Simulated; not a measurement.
Results of a calculation; reference values are marked as such.
Neutral uranium, configuration [Rn] 5f2 6d2 7s2 (not the ground configuration).

Level of theory: Dirac Kohn-Sham, PBE, spin-unpolarised, spherical densities, finite nucleus; open shells fill j = l - 1/2 first; Fermi nuclear charge, rms radius 5.8571 fm (a radial shooting solver on a logarithmic mesh with Libxc functionals).

Energy parts (Ry):
part                        energy
total                  -56129.6977
kinetic                 68632.8590
electron-nucleus      -144725.2267
Hartree                 20919.0017
exchange-correlation     -956.3317

Orbitals (lengths in bohr, moments of r in powers of bohr; r(90%) holds 90 % of the orbital's charge):
| orbital | occ. | eigenvalue (Ry) | <r^4> | r(90%) |
|---|---|---|---|---|
| 1s1/2 | 2 | -8500.049 | 1.964e-07 | 0.0253 |
| 2s1/2 | 2 | -1587.853 | 0.00002664 | 0.0895 |
| 2p1/2 | 2 | -1532.786 | 0.00001521 | 0.0775 |
| 2p3/2 | 4 | -1251.535 | 0.00002872 | 0.0910 |
| 3s1/2 | 2 | -401.0609 | 0.0009473 | 0.217 |
| 3p1/2 | 2 | -375.6470 | 0.0008021 | 0.209 |
| 3p3/2 | 4 | -310.8511 | 0.001275 | 0.235 |
| 3d3/2 | 4 | -269.9805 | 0.0008071 | 0.210 |
| 3d5/2 | 6 | -256.8295 | 0.0009217 | 0.217 |
| 4s1/2 | 2 | -102.3990 | 0.01924 | 0.459 |
| 4p1/2 | 2 | -90.87572 | 0.01957 | 0.462 |
| 4p3/2 | 4 | -73.98348 | 0.02983 | 0.513 |
| 4d3/2 | 4 | -55.46445 | 0.03136 | 0.521 |
| 4d5/2 | 6 | -52.35635 | 0.03524 | 0.536 |
| 4f5/2 | 6 | -28.02812 | 0.03775 | 0.546 |
| 4f7/2 | 8 | -27.21843 | 0.03995 | 0.554 |
| 5s1/2 | 2 | -22.95832 | 0.3486 | 0.943 |
| 5p1/2 | 2 | -18.47444 | 0.4187 | 0.988 |
| 5p3/2 | 4 | -14.47632 | 0.6424 | 1.10 |
| 5d3/2 | 4 | -7.86967 | 1.091 | 1.26 |
| 5d5/2 | 6 | -7.27355 | 1.239 | 1.30 |
| 6s1/2 | 2 | -3.66599 | 8.132 | 2.07 |
| 6p1/2 | 2 | -2.34741 | 13.12 | 2.34 |
| 6p3/2 | 4 | -1.66720 | 22.71 | 2.68 |
| 5f5/2 | 2 | -0.46525 | 12.91 | 2.24 |
| 5f7/2 | 0 | -0.39855 | 15.05 | 2.32 |
| 7s1/2 | 2 | -0.33006 | 480.0 | 5.77 |
| 6d3/2 | 2 | -0.24296 | 203.1 | 4.60 |
| 6d5/2 | 0 | -0.19987 | 270.0 | 4.94 |

The highest occupied level is 6d3/2 at -3.306 eV. The configuration is held as typed, so some empty levels lie below it. Summed over all electrons, <r^2> = 105.5 bohr^2, which gives a Langevin (diamagnetic) susceptibility term of -83.6 x 10^-6 cm^3/mol.

Cost: the run behind this needed 0.15 s on one thread (processor not recorded).
